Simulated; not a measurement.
`C=[C]([GaH2])[InH2]` + `CCC` → `C[CH](C)[GaH2]` + `C=[CH][InH2]`  (formal exchange of groups at a Ga–C bond)

Isolated molecules relaxed with PBE0-D4/def2-TZVP; ΔE leaves out vibrations. CBS: MP2 limit from def2 TZ/QZ plus the TZ coupled-cluster correction, frozen cores. Functionals use def2-TZVPP. def2 core potentials past Kr. For Ga, In outer-core shells are correlated without core-valence functions, which leaves a few kJ/mol of doubt a bond. Scalar relativity is left out up to krypton.

```json
{"level": "r2SCANh-D4", "ΔE (kcal/mol)": "7.4"}
{"level": "BHLYP-D4", "ΔE (kcal/mol)": "8.0"}
{"level": "BHLYP", "ΔE (kcal/mol)": "7.7"}
{"level": "CAM-B3LYP", "ΔE (kcal/mol)": "7.1"}
{"level": "LC-ωPBE", "ΔE (kcal/mol)": "6.6"}
{"level": "HF/CBS(def2)", "ΔE (kcal/mol)": "8.6"}
{"level": "MP2/CBS(def2)", "ΔE (kcal/mol)": "8.0"}
{"level": "CCSD/CBS(def2)", "ΔE (kcal/mol)": "7.2"}
```

(1) What does CCSD(T)/CBS give? (Estimate.)

Largest T1 diagnostic among the species: 0.014.

## Answers

(1) Computed: +7.4 kcal/mol. The listed levels differ from it by 0.0, 0.6, 0.3, -0.3, -0.8, 1.2, 0.6, -0.2 kcal/mol.

Leaving LDA and LC-ωPBE aside and taking each functional with its dispersion term where it has one, the values, not all of them listed here, spread over 1.6 kcal/mol, from revPBE-D4 to BHLYP-D4. At CCSD(T), def2-SVP lies +1.0 kcal/mol from the extrapolated value and def2-TZVPP +0.2 kcal/mol.

CCSD(T)/CBS has its own doubt, a few kJ/mol and more with outer-core shells, so smaller differences from it don't rank the levels.

Wall-clock times of runs on species here (8 to 13 atoms): revPBE-D4/def2-TZVPP single point (4 runs), 1.1 to 4.4 s each; LC-wPBE/def2-TZVPP single point (3 runs), 1.6 to 6 s each; r2SCANh-D4/def2-TZVPP single point (4 runs), 3 to 12 s each; PBE0-D4/def2-TZVP vibrational analysis (4 runs), 51 s to 6.4 min each. They ran on 2 to 4 threads of Arm Neoverse V1 or Arm Neoverse V2 (where recorded). Some hosts were shared, so the times are rough. The program was a development build.
